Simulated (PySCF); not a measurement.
[W(CCH)(CO)5]-, C₇HO₅W (charge -1 and singlet state).
Geometry (PBE0-D3(BJ)/def2-SVP, Å), atoms numbered from 1 in this order:
```
atom  x, y, z in Å
W1    -0.0001   -0.0018   -0.4007
C2    -0.0081   -0.0067    1.8075
C3    -0.0109   -0.0096    3.0370
H4    -0.0148   -0.0128    4.1113
C5     0.0049    0.0008   -2.4193
O6     0.0068    0.0009   -3.5818
C7     2.0546   -0.0178   -0.3301
O8     3.2053   -0.0260   -0.2879
C9    -2.0554    0.0144   -0.3411
O10   -3.2062    0.0232   -0.3053
C11    0.0170    2.0528   -0.3292
O12    0.0269    3.2034   -0.2854
C13   -0.0157   -2.0570   -0.3364
O14   -0.0238   -3.2076   -0.2956
```

Theory: PBE0-D3(BJ)/def2-SVP geometry optimisation, gas phase, def2 core potentials past Kr (PySCF).

Which atoms are bound to W1, and at what distances?

6 atoms: C5 2.019 Å, C11 2.056 Å, C7 2.056 Å, C9 2.056 Å, C13 2.056 Å, C2 2.208 Å. The nearest atom not counted as bound is O6, at 3.18 Å.

List the angles at W1.

```
     angle  degrees  distance of the outer atoms (Å)
  C2–W1–C5    179.9                             4.23
  C7–W1–C9    176.4                             4.11
C11–W1–C13    176.2                             4.11
 C5–W1–C11     91.9                             2.93
 C5–W1–C13     91.9                             2.93
  C5–W1–C7     91.8                             2.93
  C5–W1–C9     91.8                             2.93
 C9–W1–C11     90.0                             2.91
 C9–W1–C13     90.0                             2.91
 C7–W1–C13     89.9                             2.91
 C7–W1–C11     89.9                             2.91
  C2–W1–C7     88.2                             2.97
 C2–W1–C11     88.1                             2.97
  C2–W1–C9     88.1                             2.97
 C2–W1–C13     88.1                             2.97
```

What is the shape at W1?

Octahedral: the three widest angles are 179.9°, 176.4° and 176.2°, the others run from 88.1° to 91.9°. The W–C distances aren't all alike: 2.019 to 2.208 Å.

What are the other bond lengths?

C2–C3 1.230 Å; C5–O6 1.162 Å; C7–O8 and 3 like bonds 1.151 Å. (A selection.)

Give some angles away from the centre.

W1–C2–C3 179.9°, W1–C5–O6 179.9°, W1–C7–O8 179.9°.

Point group: C4v (every atom within 0.08 Å of its image). Charge -1, singlet. The geometry's basis has no diffuse functions, a weakness for an anion. Not checked by PBE0-D3(BJ)/def2-SVP frequencies.

Cost: the PBE0-D3(BJ)/def2-SVP geometry optimisation behind this (14 atoms in its input) took 6 min (wall time) on one thread of Arm Neoverse V1, with a peak memory of 1 GiB. The host was shared, so the time is rough.
